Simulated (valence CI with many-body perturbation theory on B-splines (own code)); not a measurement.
**Ra XXVI: calculated level list**

Computed by valence CI with perturbative core correlation (CI+MBPT): three valence electrons over a frozen Dirac-Fock core [Kr] 4d10 4f14, radial functions for each j: 11 s, 11 p, 9 d, 7 f, 5 g, 2 h, 1 i, with the one-electron correlation potential Σ1 (screened to all orders), the two-electron term Σ2, the three-electron term Σ3, Breit, model QED; selected single and double excitations, second order for the rest (own B-spline code, finite nucleus).

No measured levels were compared; by estimate levels hold to about 250 cm⁻¹ or 0.2 % of their energy and the worst to 1 %, as in measured heavy ions of charge 2 to 7. The list stops below the first excitations out of the core.

Levels 1 to 7 of 7, with energies above the lowest level, (5s^2 5p1/2) J=1/2. "Leading %" is the weight of the configuration and term that name the level; weights of strongly mixed levels are sums over their largest components and can fall short. In the jj column 3d3/2^4 stands for four electrons in 3d with j = 3/2. Lifetimes count E1, E2, E3, M1 and M2 decay at the calculated energies, and are blank where another channel may lead or the interval is too uncertain; long ones can be off by a factor of two.

| No. | Configuration | Term | J | E (cm⁻¹) | Leading % | Lifetime | Leading jj |
| --- | --- | --- | --- | --- | --- | --- | --- |
| 1 | 5s²5p | ²P° | 1/2 | 0 | 100 |  | 5s^2 5p1/2 (100 %) |
| 2 | 5s²5p | ²P° | 3/2 | 416990 | 99 | 1.40 μs | 5s^2 5p3/2 (99 %) |
| 3 | 5s5p² | ⁴P | 1/2 | 470520 | 58 | 57.4 ps | 5s 5p1/2^2 (98 %) |
| 4 | 5s5p² | ⁴P | 3/2 | 829830 | 91 | 343 ps | 5s 5p1/2 5p3/2 (99 %) |
| 5 | 5s5p² | ²D | 5/2 | 867430 | 58 | 122 ps | 5s 5p1/2 5p3/2 (98 %) |
| 6 | 5s5p² | ²D | 3/2 | 917440 | 64 | 5.18 ps | 5s 5p1/2 5p3/2 (96 %) |
| 7 | 5s5p² | ²P | 1/2 | 925620 | 70 | 2.92 ps | 5s 5p1/2 5p3/2 (97 %) |

The ionisation energy to 5s² ¹S0 of the next ion comes out as 754.22 eV (NIST: 770 ± 40 eV (theoretical)). All 7 levels together are meant to be complete up to 958830 cm⁻¹.

Time and hardware: the calculation behind this needed 45 s (wall time) on one thread of AMD EPYC 9R45 (Zen 5). The host was shared, so the time is rough.
